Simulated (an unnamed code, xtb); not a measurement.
One start relaxed at several levels (xtb for GFN2-xTB, else the unnamed code in def2-TZVPD; the unnamed code runs restricted): C2H4FSi (charge -1), drawn as C/C=[Si-]\F.

```xyz
8

C      0.5528    -0.2395    -0.5651
Si     0.5639     1.3073    -1.2100
F     -0.4065     2.5118    -0.5381
C     -0.3108    -0.5767     0.6082
H      1.1834    -1.0026    -1.0097
H     -1.3791    -0.4073     0.3563
H     -0.0313     0.0515     1.4802
H     -0.1724    -1.6445     0.8782
```
Charge -1, spin multiplicity 1.

The start has about Cs symmetry, which a relaxation tends to keep; saddle points are then followed down their imaginary modes, and whether a run stops on one can hang on numerical noise. Bonds are judged by distance (1.2 times the sum of covalent radii, 1.32 for bridging hydrogen, 1.5 where pieces are held stiffly; atoms across a flat four-ring of two O, N, S or halogen bridges, and doubly bridged s-block atoms, are not joined).

```
level                       first stationary point  lowering from it (kcal/mol)  final structure  point group  C–C bonds (Å)  C–Si bonds (Å)  F–Si bonds (Å)  lowest mode (cm⁻¹)  rough cost (core-s, shared machine)
-------------------  -----------------------------  ---------------------------  ---------------  -----------  -------------  --------------  --------------  ------------------  -----------------------------------
GFN2-xTB             first-order saddle, 193i cm⁻¹                          1.8       same bonds           Cs          1.500           1.773           1.802                 151                                    -
B3LYP (VWN5)-D3(BJ)  first-order saddle, 181i cm⁻¹                          1.8       same bonds           Cs          1.509           1.757           1.703                 158                                  700
```
